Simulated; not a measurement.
Task: These are the eigenvalues of the occupied orbitals of an atom or ion with whole-number occupations (eV). All-electron calculation, Dirac Kohn-Sham, PBE, spin-unpolarised, spherical densities, finite nucleus; Fermi nuclear charge, rms radius of each element as measured or else 0.836 A^(1/3) + 0.57 fm. Program: a radial shooting solver on a logarithmic mesh with Libxc functionals.

1s1/2: -173481.8
2s1/2: -34631.03
2p1/2: -33682.23
2p3/2: -24850.32
3s1/2: -9182.045
3p1/2: -8723.313
3p3/2: -6606.127
3d3/2: -5886.291
3d5/2: -5508.016
4s1/2: -2567.541
4p1/2: -2346.085
4p3/2: -1752.025
4d3/2: -1405.957
4d5/2: -1306.343
4f5/2: -851.1368
4f7/2: -822.2986
5s1/2: -642.2717
5p1/2: -545.6453
5p3/2: -381.0934
5d3/2: -240.1111
5d5/2: -216.3605
6s1/2: -112.8303
6p1/2: -80.3500
5f5/2: -53.8827
6p3/2: -49.8721
5f7/2: -49.3953
7s1/2: -15.4269
6d3/2: -14.9715
6d5/2: -12.8828

Which element is it, and in what charge state? The configuration may be excited. Open shells, if any, fill j = l - 1/2 first.

Result: Z = 108, hassium, charge +1: Hs+ in [Rn] 5f14 6d5 7s2. The list shows which subshells hold electrons but not how many an open one holds; the 1s level, -6375.3 hartree, gives Z - s = 112.9 by -(Z - s)^2/2, which with screening and relativity narrows Z to a few neighbours, and the depths of the outer levels then fix element, charge and occupations together.

The calculation behind this took 2.6 s on one thread of Intel Xeon 6975P-C. The host was shared with other jobs, which can slow a run.
